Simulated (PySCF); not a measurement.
**How methods differ on the ionisation energy of Mt⁶³⁺**

Mt⁶³⁺ [Kr] 4d10 → Mt⁶⁴⁺ [Kr] 4d9 [4d3/2^4 4d5/2^5, M_J = 5/2], as a difference of total energies. Computed with PySCF 2.14 in an uncontracted even-tempered set (15 s from 12 bohr⁻², ratio 2.8; 14 p from 15 bohr⁻², ratio 2.8; 9 d from 15 bohr⁻², ratio 2.8; 3 f from 64 bohr⁻², ratio 3), with the two-component X2C-1e Hamiltonian. Correlated levels: [Ar] 3d10 frozen; the 86 highest virtual spinors dropped. "Screened" scales the spin-orbit matrix elements by Boettger's factors to mimic the two-electron term; Breit and QED terms are absent.

| method | ionisation energy (eV) |
| --- | --- |
| GHF (spin-free) | 4519.4 |
| GMP2 (spin-free) | 4519.9 |
| GHF (screened spin-orbit) | 4462.1 |
| GMP2 (screened spin-orbit) | 4462.6 |

Breit and QED terms and the two-electron picture change are absent.

The spin-free rows lack the spin-orbit shift.

For comparison: 4464 ± 19 eV (theoretical estimate listed by NIST; NIST Atomic Spectra Database, ionization energies).
